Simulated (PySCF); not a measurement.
Highest occupied level (eV) of eight silicon and germanium compounds: PBE beside PBE0, computed with PySCF for isolated molecules in the bases named; differences from unrounded values. The eight are the first of their class met in an unordered collection, after screening for sound electronic states; none was chosen by its value. Each molecule has one DFT geometry for both levels.

| molecule | basis | PBE0 | PBE | difference |
|---|---|---|---|---|
| C₂H₉NSi, SMILES C([SiH2]N)C | def2-TZVP | -7.24 | -5.84 | 1.40 |
| C2H9FSi2, SMILES CC[SiH2][SiH2]F | def2-TZVP | -7.99 | -6.80 | 1.19 |
| Si(F)(OH)2(NH2) (FH₄NO₂Si), SMILES N[Si](O)(O)F | def2-TZVP | -8.06 | -6.51 | 1.55 |
| C₄H₉NSi, SMILES C(#C)CC[SiH2]N | def2-TZVP | -7.19 | -5.86 | 1.33 |
| Si(Cl)2(H)(NHMe) (CH₅Cl₂NSi), SMILES CN[SiH](Cl)Cl | def2-TZVP | -7.47 | -6.08 | 1.39 |
| Si(NH2)4 (H₈N₄Si), SMILES N[Si](N)(N)N | def2-TZVP | -6.76 | -5.29 | 1.47 |
| C3H10ClNSi, SMILES CN(C)[Si@@H](C)Cl | def2-TZVP | -6.69 | -5.39 | 1.31 |
| C₃H₁₂Si₃, SMILES [SiH3]C[C@H]1C[SiH2][SiH2]1 | def2-TZVP | -7.23 | -6.17 | 1.06 |

PBE lies below PBE0 in 0 and above it in 8 of the eight; the mean signed difference is 1.34 and the largest 1.55 eV.
